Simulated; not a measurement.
Reaction (redistribution): `[NH2][GaH][CH2]F` + `CNB(F)[SiH2]Cl` → `C[NH][GaH][CH2]F` + `NB(F)[SiH2]Cl`

Calculated with an electronic-structure code (gas phase, PBE0-D4/def2-TZVP geometries, no zero-point term in ΔE). CCSD(T)/CBS is the MP2 limit (def2-TZVPP, def2-QZVPP) plus CCSD(T) − MP2 in def2-TZVPP, frozen cores. DFT in def2-TZVPP. For Ga outer-core shells are correlated without core-valence functions, which leaves a few kJ/mol of doubt a bond. Scalar relativity is left out up to krypton. Each species was taken in one conformer, which may not be the lowest.

```tsv
level	ΔE (kcal/mol)	difference from CCSD(T)/CBS
PBE-D4	1.8	-0.6
ωB97X-V	2.2	-0.2
PBE	2.0	-0.4
PBE0	2.3	-0.1
HF/def2-TZVPP	2.8	0.4
MP2/def2-TZVPP	2.1	-0.3
SCS-MP2/def2-TZVPP	2.1	-0.3
HF/def2-QZVPP	3.0	0.6
MP2/def2-QZVPP	2.4	0.0
SCS-MP2/def2-QZVPP	2.4	0.0
CCSD(T)/CBS	2.4	0
```

Largest T1 diagnostic among the species: 0.014.

In def2-TZVPP, CCSD(T) changes the Hartree–Fock value by −0.8 kcal/mol (the triples alone add −0.1 kcal/mol) and MP2 changes it by −0.7 kcal/mol.

CCSD(T)/CBS has its own doubt, a few kJ/mol and more with outer-core shells, so smaller differences from it don't rank the levels.

Wall time of a run on species here: PBE0-D4/def2-TZVP vibrational analysis, 5.5 min. It ran on 4 threads (processor not recorded). Development build of the program.
